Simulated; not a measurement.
One elementary step

Start structure (CH8AlNSi, singlet), relaxed at PBE0-D4/def2-TZVP:

Al1  (-0.288, 0.053, -0.162)
Si2  (1.658, -1.266, 0.548)
N3  (-1.444, -0.770, -1.221)
H4  (-1.350, -1.722, -1.538)
C5  (-0.611, 1.903, 0.368)
H6  (1.644, -2.654, -0.001)
H7  (2.943, -0.642, 0.113)
H8  (1.736, -1.390, 2.034)
H9  (-2.287, -0.363, -1.594)
H10  (-1.529, 2.308, -0.067)
H11  (0.218, 2.551, 0.063)
H12  (-0.691, 1.992, 1.456)
(Å)

The step: CH₈AlNSi ([CH3][Al]([NH2])[SiH3]) → CH₄AlN ([CH3][Al][NH]) + SiH₄; bonds formed: Si2–H4; bonds broken: Al1–Si2, N3–H4. Program: an electronic-structure code. Basis: def2-TZVPP and def2-QZVPP. Cores are frozen in the correlated methods. Extrapolation: Hartree–Fock as exp(−7.88 √X), correlation as X^−2.97. Energies below are by CCSD(T) at an estimated basis limit (MP2 extrapolated from triple and quadruple zeta, plus CCSD(T) − MP2 in triple zeta).

(1) What are the electronic barrier and the energy of the step, from the start structure to the end structure? (An estimate is asked for; the value comes from the calculation.)

T1 diagnostic: at most 0.021.

Answers

(1) Computed: Barrier 3.272 eV; step energy 2.678 eV (uphill); reverse barrier, their difference, 0.595 eV. Barrier and step energy count from the start structure, the reverse barrier from the end structure.

The saddle point: One imaginary mode of 885i cm⁻¹.
```json
{"pair": "Si2–H4", "start (Å)": "3.69", "saddle (Å)": "1.68", "end (Å)": "1.51"}
{"pair": "Al1–Si2", "start (Å)": "2.46", "saddle (Å)": "2.78", "end (Å)": "3.49"}
{"pair": "N3–H4", "start (Å)": "1.01", "saddle (Å)": "1.63", "end (Å)": "3.12"}
```

Zero-point energy (harmonic, PBE0-D4): ZPE is 2.332 eV at the start and 2.142 eV at the saddle, so the barrier goes from 3.272 to 3.082 eV.

Labels in which every atom is bracketed show which atoms are joined, not bond orders.

For scale, one of the runs: CCSD(T)/def2-TZVPP, 258 basis functions, launched by `dft run in.yaml --threads 4 --pin off --events-out ev --progress --plain --max-ram 9574MiB`. Hardware: 4 CPU threads of an Intel Xeon, shared host. Wall time 2.2 min; peak host memory 5.5 GiB.
